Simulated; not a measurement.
## One arrangement of a pair

The pair of Cl⁻ (SMILES [Cl-], atom 1) and CH₃NO (SMILES NC=O, atoms 2–7), both closed shells, in one local arrangement (a lower one may exist), relaxed at PBE0-D4/def2-TZVPD:

```
7
angstrom
Cl 0.0282 0.3487 -3.1285
N -0.1958 0.2257 -0.0592
C 0.2082 -0.3617 1.0651
O 1.0102 -1.2705 1.1844
H 0.1027 0.0110 -1.0311
H -0.8691 0.9684 0.0062
H -0.2844 0.0783 1.9630
```

Computed with an electronic-structure code (basis: def2-TZVPPD, with def2-QZVPPD for the basis limit); correlated methods freeze the cores. B3LYP uses VWN-RPA correlation. Extrapolation: Hartree–Fock as exp(−7.88 √X), correlation as X^−2.97. Interaction energies count from these two fragments, frozen as in the pair, with the counterpoise correction; negative means bound.

(1) What is the interaction energy by CCSD(T) at an estimated basis limit (MP2 extrapolated from triple and quadruple zeta, plus CCSD(T) − MP2 in triple zeta)? (An estimate is asked for; the value comes from the calculation.)

(2) Which atoms make the shortest contact between the fragments?

No T1 diagnostic of these runs exceeds 0.017.

## Answers

(1) By the calculation: -81.3 kJ/mol. Hartree–Fock alone gives -63.6 kJ/mol at the basis limit. It counts from the two fragments frozen as in the pair.

The same quantity by other methods in triple zeta, and each one's difference from that estimate:
```csv
method,E_int (kJ/mol),difference
PBE-D4,-86.2,-4.8
revPBE-D4,-84.6,-3.3
BLYP-D4,-82.0,-0.7
r2SCAN-D4,-84.4,-3.0
B97M-V,-80.4,0.9
PBE0-D4,-84.9,-3.6
B3LYP-D4,-82.3,-1.0
HSE06-D4,-84.9,-3.6
wB97X-V,-80.0,1.4
wB97M-V,-79.8,1.6
B2PLYP,-77.2,4.1
HF,-63.3,18.0
MP2,-79.0,2.3
CCSD,-74.9,6.4
CCSD(T),-77.7,3.7
```
Differences are method less estimate.

(2) Cl1 and H5, 2.13 Å apart.

Energy to bend the free fragments (PBE0-D4 minima) into their shapes in the pair, CCSD(T)/def2-TZVPPD: CH₃NO 8.8 kJ/mol. This must be added to the interaction energy to get the binding energy from relaxed fragments.

Basis-set superposition shift (counterpoise-corrected less uncorrected): CCSD(T) 4.8; MP2 4.5; HF 0.3; PBE0-D4 0.5; wB97M-V 0.5 kJ/mol.

For scale, one of the runs: CCSD(T)/def2-TZVPPD, 216 basis functions, launched by `dft run in.yaml --threads 4 --pin off --events-out ev --progress --plain --max-ram 9574MiB`. Hardware: 4 CPU threads of an Arm Neoverse V1, shared host. Wall time 58 s; peak host memory 3.3 GiB.
